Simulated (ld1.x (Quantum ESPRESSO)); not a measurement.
**tungsten PAW: all-electron and pseudo phase curves**

```
Element                 : tungsten
Generator               : ld1.x (Quantum ESPRESSO) 7.5
Type                    : PAW
Functional              : LDA (PZ)
Relativity              : scalar-relativistic
Frozen core             : [Kr] 4d10 4f14
Valence charge          : 14
Reference configuration : 5s2 5p6 5d4 6s2 6p0
Partial waves           : 5s (bound): rcut 1.70, rcutus 2.00 bohr; 6s (bound): rcut 1.70, rcutus 2.00 bohr; 5p (bound): rcut 1.65, rcutus 1.95 bohr; 6p (bound, empty): rcut 1.65, rcutus 1.95 bohr; 5d (bound): rcut 2.25, rcutus 2.75 bohr; 5d channel at 0.4 Ry: rcut 2.25, rcutus 2.75 bohr
Local potential         : all-electron potential smoothed inside 1.70 bohr (lloc = -1)
Core correction         : a·sin(br)/r model core, default radius (core density twice the valence density)
Augmentation charge     : BESSEL, radius 1.25 bohr
```

The phase is arctan(r·u′/u) with u = r·R(r), unwrapped; energies in Ry, scanned from -8 to 5 Ry. A pole is an energy at which the radial function vanishes at the test radius. The pseudo phase is shifted by a multiple of π to meet the all-electron one at the reference energy, and phase errors are pseudo minus all-electron; the curves can meet again beyond the range given. Levels narrower than the energy grid can be missing from the lists of poles. n/a: not evaluated, since a narrow level or a reset projector energy made the automatic matching unsafe.

**Question.** For each channel, where are the poles, and over which energies does the pseudopotential scatter like the atom?

**Answer.**

| channel | radius (bohr) | reference energy (Ry) | poles, all-electron | poles, pseudo | unbroken range about the reference energy with phases within 0.05 rad | phase error 1 Ry above the reference energy (rad) |
| --- | --- | --- | --- | --- | --- | --- |
| s | 3.01 | -0.43 | 1.03 | 1.03 | n/a | n/a |
| p | 3.01 | -0.11 | -3.16, 2.34 | -3.16, 2.34 | the whole range | -0.000 |
| d | 3.01 | -0.34 | -0.01, 4.67 | -7.83, 0.03 | -0.4 to -0.2 | +0.006 |

The ghost test of this file was not conclusive. Its overlap operator is not positive definite in a basis up to 400 Ry (lowest eigenvalue p -0.11, d -0.73), so the file is unfit for use: the generalised eigenproblem breaks down once the basis is large enough, and its test numbers describe a broken file.

Phases in the d channel:

| E (Ry) | all-electron | pseudo |
| --- | --- | --- |
| -8.00 | 1.453 | 1.832 |
| -7.52 | 1.449 | 1.195 |
| -7.04 | 1.445 | 1.335 |
| -6.56 | 1.440 | 1.365 |
| -6.08 | 1.435 | 1.375 |
| -5.60 | 1.429 | 1.377 |
| -5.12 | 1.422 | 1.374 |
| -4.64 | 1.415 | 1.369 |
| -4.16 | 1.405 | 1.361 |
| -3.68 | 1.394 | 1.350 |
| -3.20 | 1.381 | 1.335 |
| -2.72 | 1.363 | 1.315 |
| -2.24 | 1.338 | 1.287 |
| -1.76 | 1.300 | 1.244 |
| -1.28 | 1.230 | 1.162 |
| -0.80 | 1.006 | 0.906 |
| -0.32 | -1.108 | -1.110 |
| 0.16 | -1.653 | -1.647 |
| 0.64 | -1.802 | -1.797 |
| 1.12 | -1.963 | -1.906 |
| 1.60 | -2.323 | -2.035 |
| 2.08 | -3.448 | -2.233 |
| 2.56 | -4.247 | -2.589 |
| 3.04 | -4.485 | -3.184 |
| 3.52 | -4.590 | -3.765 |
| 4.00 | -4.653 | -4.101 |
| 4.48 | -4.697 | -4.282 |
| 4.96 | -4.734 | -4.389 |

Run time: the run behind this took 1.2 s of wall time on one thread (processor not recorded).
